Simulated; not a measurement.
```yaml
crystal:
  periodic: [false, false, false]
  atoms:
    - {symbol: C, position_ang: [-2.518998, 0.676672, 0.593914]}
    - {symbol: C, position_ang: [-1.709769, -0.363797, 0.789428]}
    - {symbol: In, position_ang: [0.308051, -0.366015, 0.062042]}
    - {symbol: C, position_ang: [1.563289, -2.083906, 0.421442]}
    - {symbol: Si, position_ang: [1.088103, 1.735948, -1.216598]}
    - {symbol: H, position_ang: [-3.545853, 0.696318, 0.957372]}
    - {symbol: H, position_ang: [-2.197930, 1.567996, 0.058897]}
    - {symbol: H, position_ang: [-2.112620, -1.216171, 1.336074]}
    - {symbol: H, position_ang: [2.618115, -1.895867, 0.323469]}
    - {symbol: H, position_ang: [2.568115, -1.945867, 0.023469]}
    - {symbol: H, position_ang: [1.117670, -2.966653, -0.043086]}
    - {symbol: H, position_ang: [2.270800, 2.357278, -0.552806]}
    - {symbol: H, position_ang: [0.037060, 2.788223, -1.317573]}
    - {symbol: H, position_ang: [1.501836, 1.391989, -2.608015]}
basis:
  gaussian: {orbitals: STO-3G, final_grid: {core_spheres: 8, valence_spheres: 7, degree: 23}}
hamiltonian: {xc: {name: PBE0-DH}}
accuracy: high
output: {forces: true}
```

```sh
$ dft run in.yaml --threads 4 --pin off --events-out ev --progress --plain --max-ram 10444MiB
```

Output, abridged:

```
Functional definition: PBE0-DH
1219 factors; integrals over basis functions are off by at most 6.5e-9 eV
mean field evaluation 1: about -165655.2524 eV, gradient 1.9e1 eV
mean field evaluation 2: about -165655.2332 eV, gradient 1.9e1 eV
mean field evaluation 4: about -165656.5829 eV, gradient 3.0e0 eV
mean field evaluation 8: about -165656.6112 eV, gradient 5.5e-2 eV
mean field evaluation 16: about -165656.6112 eV, gradient 1.4e-6 eV
mean field -165656.61123737 eV, -6087.7681768892 hartree, gradient 4.5e-8 eV, S^2 0.000000; 0 other end points of the search recorded, 0 dependent functions left out
26 core orbitals not correlated: weight in the atoms' cores, before any rotation towards them, 1.000 or more for the frozen orbitals, at most 0.000 for the correlated occupied ones
reference -165656.61123952 eV, -6087.7681769683 hartree; 19, 19 occupied and 15, 15 virtual orbitals, 1219 factors
second order -8.34085453 eV of doubles, -0.00000000 eV of singles
Total energy: -165657.65384634 eV, -6087.8064920621 hartree
Atom 0 at    -2.518998     0.676672     0.593914 Å, force     0.039893    -0.344550     0.154144 eV/Å
Atom 1 at    -1.709769    -0.363797     0.789428 Å, force     2.035418     0.065040    -0.919169 eV/Å
Atom 2 at     0.308051    -0.366015     0.062042 Å, force     0.954513    -1.198464     0.494390 eV/Å
Atom 3 at     1.563289    -2.083906     0.421442 Å, force   -15.850157     1.899669     3.408785 eV/Å
Atom 4 at     1.088103     1.735948    -1.216598 Å, force     0.106070     0.004974     0.154575 eV/Å
Atom 5 at    -3.545853     0.696318     0.957372 Å, force    -0.204726     0.123848     0.039328 eV/Å
Atom 6 at    -2.197930     1.567996     0.058897 Å, force    -0.053993     0.177677    -0.078415 eV/Å
Atom 7 at    -2.112620    -1.216171     1.336074 Å, force    -0.252014    -0.110727     0.151822 eV/Å
Atom 8 at     2.618115    -1.895867     0.323469 Å, force    25.197403    18.652027   117.474897 eV/Å
Atom 9 at     2.568115    -1.945867     0.023469 Å, force   -13.709060   -17.818201  -121.622600 eV/Å
Atom 10 at     1.117670    -2.966653    -0.043086 Å, force     2.094186    -0.596404     0.231087 eV/Å
Atom 11 at     2.270800     2.357278    -0.552806 Å, force    -0.986204    -0.408928    -0.685339 eV/Å
Atom 12 at     0.037060     2.788223    -1.317573 Å, force     0.955161    -0.840522     0.030109 eV/Å
Atom 13 at     1.501836     1.391989    -2.608015 Å, force    -0.326489     0.394561     1.166386 eV/Å
Dipole moment:     0.319697    -0.215087    -0.187620 e Å
```

Q: What is wrong with this run?

A: One atom was put on top of another. Self-consistency was reached. The result belongs to that input, not to the molecule as meant.
